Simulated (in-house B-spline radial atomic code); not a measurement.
Ionisation energies with and without relativity, with size and susceptibility from the Dirac run. Dirac energy differences include first-order Breit, QED and recoil terms. NIST's values go from ground level to ground level; the uncertainty of those that are theory runs from under 0.1 % in few-electron ions to several per cent in heavy many-electron ones. Computed with a B-spline radial code for spherical atoms: non-relativistic Hartree-Fock and Dirac-Hartree-Fock, averages of the configuration (point nuclei without relativity, finite nuclei with it).

For ions that NIST doesn't list, the configuration is carried over from the isoelectronic series.

```
 ion      configuration  configuration after  ionisation non-relativistic (eV)  ionisation Dirac Breit and QED (eV)  tabulated value (eV)    tabulated kind  radius at density 0.001 (bohr)  diamagnetic susceptibility (10⁻⁶ cm³/mol)
Si2+           [Ne] 3s2             [Ne] 3s1                             31.96                                32.02                33.493          measured                           3.462                                    -9.4294
Rb2+  [Ar] 3d10 4s2 4p5    [Ar] 3d10 4s2 4p4                             39.04                                39.10                39.247    semi-empirical                           3.411                                    -20.752
Tc2+           [Kr] 4d5             [Kr] 4d4                             27.50                                27.09                 29.55    semi-empirical                           3.514                                    -24.587
Sn2+      [Kr] 4d10 5s2        [Kr] 4d10 5s1                             27.44                                28.52                30.506          measured                           3.751                                     -27.59
Tm2+          [Xe] 4f13            [Xe] 4f12                             25.91                                21.00                 23.66    semi-empirical                            3.27                                    -28.475
Os2+      [Xe] 4f14 5d6        [Xe] 4f14 5d5                             28.25                                27.20                    25  tabulated theory                           3.631                                    -33.394
Cf2+          [Rn] 5f10             [Rn] 5f9                             29.79                                21.80                  22.4    semi-empirical                           3.554                                    -42.427
Mt2+  [Rn] 5f14 6d5 7s2    [Rn] 5f14 6d5 7s1                                 -                                27.80                     -                 -                           4.037                                    -50.598
Rg2+  [Rn] 5f14 6d7 7s2    [Rn] 5f14 6d6 7s2                             38.44                                33.27                     -                 -                           3.905                                    -50.187
```

Run times: 35 timed runs behind this needed 0.04 to 3.3 s of wall time each (median 0.8 s), on one thread (processor not recorded).
